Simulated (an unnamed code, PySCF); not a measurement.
B(H)3(PH3) anion (BH6P), SMILES B.P (of its parts, which are bonded in the computed structure), charge -1, multiplicity 2. Atoms are numbered in the order given.

```xyz
8

B      0.4758     0.9734     0.8381
H      1.6427     0.7020     1.1124
H      0.4023     2.0267     0.1981
H     -0.2402     1.0105     1.8364
P     -0.2260    -0.4454    -0.3827
H      1.0634    -0.8095    -1.2030
H     -1.7704    -0.3450    -0.1134
H     -0.1596    -1.6860     0.3187
```
Charge -1, spin multiplicity 2.

Coordinates come from a B3LYP-D3(BJ)/def2-SVPD optimisation. The multiplicity is an assumed one; other spin states were not compared. The isomer is the one that the SMILES or the coordinates give; other isomers of the formula were not compared.

Two levels are set side by side: PBE-D3(BJ)/def2-SVPD (unnamed code) and B3LYP-D3(BJ)/def2-SVPD (unnamed code). Each level has its own optimised geometry; the coordinates shown are those of the second. Frequencies come from the Hessian of PySCF at each geometry. Differences are taken from unrounded values.

```csv
quantity,B3LYP-D3(BJ)
mean bond length (Å),1.466
bond B1–P5 (Å),1.999
bond B1–H2 (Å),1.229
bond B1–H3 (Å),1.235
bond B1–H4 (Å),1.229
bond P5–H6 (Å),1.571
bond P5–H7 (Å),1.571
bond P5–H8 (Å),1.427
highest harmonic wavenumber (cm⁻¹),2395
mean harmonic wavenumber (cm⁻¹),1200
zero-point energy (kcal/mol),30.88
```

Question: What does PBE-D3(BJ) give, and how far is it from B3LYP-D3(BJ)? (The exact figures need the calculation; the answer reports its results.)

Answer: 
```
quantity                            PBE-D3(BJ)  PBE-D3(BJ) minus B3LYP-D3(BJ)
----------------------------------  ----------  -----------------------------
mean bond length (Å)                     1.472                          0.006
bond B1–P5 (Å)                           1.989                         -0.010
bond B1–H2 (Å)                           1.237                          0.008
bond B1–H3 (Å)                           1.243                          0.008
bond B1–H4 (Å)                           1.237                          0.008
bond P5–H6 (Å)                           1.580                          0.009
bond P5–H7 (Å)                           1.580                          0.009
bond P5–H8 (Å)                           1.439                          0.012
highest harmonic wavenumber (cm⁻¹)        2373                            -22
mean harmonic wavenumber (cm⁻¹)           1173                            -27
zero-point energy (kcal/mol)             30.20                          -0.68
```

GGA bonds tend to be longer and softer than those of functionals with exact exchange. Differences between two approximate levels are no errors against the true value.
